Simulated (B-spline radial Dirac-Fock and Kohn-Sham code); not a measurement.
## Dipole and non-dipole photoemission parameters of Fr 7s

System: the Fr atom, configuration [Rn] 7s1; threshold 3.72 eV (orbital energy of the model). Calculated with a B-spline atomic structure program, using Dirac-Hartree-Slater photoionisation with a Latter tail; cross sections with all multipoles, angular parameters from the dipole term and its interference with E2.

For linearly polarised light dσ/dΩ = σ/(4π) [1 + β P₂(cos θ) + (δ + γ cos²θ) sin θ cos φ], with θ from the polarisation vector and φ the angle between the beam and the projection of the electron momentum on the plane normal to the polarisation.

| hν (eV) | σ (kb) | β | γ |
| --- | --- | --- | --- |
| 50.1 | 4.12 | -0.423 | -0.111 |
| 57 | 3.68 | -0.128 | -0.114 |
| 60 | ? | ? | ? |
| 66.8 | 3.20 | 0.202 | -0.093 |
| 71.5 | 3.01 | 0.325 | -0.080 |
| 85 | 2.52 | 0.585 | -0.038 |
| 100 | 2.10 | 0.773 | 0.005 |
| 150 | 1.32 | 1.109 | 0.112 |
| 159 | 1.23 | 1.148 | 0.128 |
| 172 | 1.12 | 1.198 | 0.151 |
| 224 | 0.808 | 1.338 | 0.227 |
| 251 | 0.699 | 1.388 | 0.260 |
| 276 | 0.618 | 1.426 | 0.286 |
| 303 | 0.547 | 1.460 | 0.312 |
| 326 | 0.497 | 1.485 | 0.331 |
| 600 | 0.216 | 1.646 | 0.474 |
| 735 | 0.161 | 1.684 | 0.506 |
| 800 | 0.142 | 1.698 | 0.517 |
| 846 | 0.131 | 1.707 | 0.523 |
| 1740 | 0.0425 | 1.793 | 0.500 |
| 1820 | 0.0395 | 1.797 | 0.492 |
| 1930 | 0.0360 | 1.802 | 0.479 |
| 2360 | 0.0259 | 1.818 | 0.429 |
| 2984.4 | 0.0176 | 1.835 | 0.350 |
| 3080 | 0.0167 | 1.837 | 0.337 |
| 3150 | 0.0161 | 1.838 | 0.328 |
| 4000 | 0.0107 | 1.852 | 0.223 |
| 4920 | 0.00746 | 1.863 | 0.121 |
| 6000 | 0.00525 | 1.872 | 0.023 |
| 6730 | 0.00426 | 1.876 | -0.031 |

Q: Give the values at 60 eV.

A: σ = 3.52 kb, β = -0.016, γ = -0.110. For an s subshell δ is negligible.
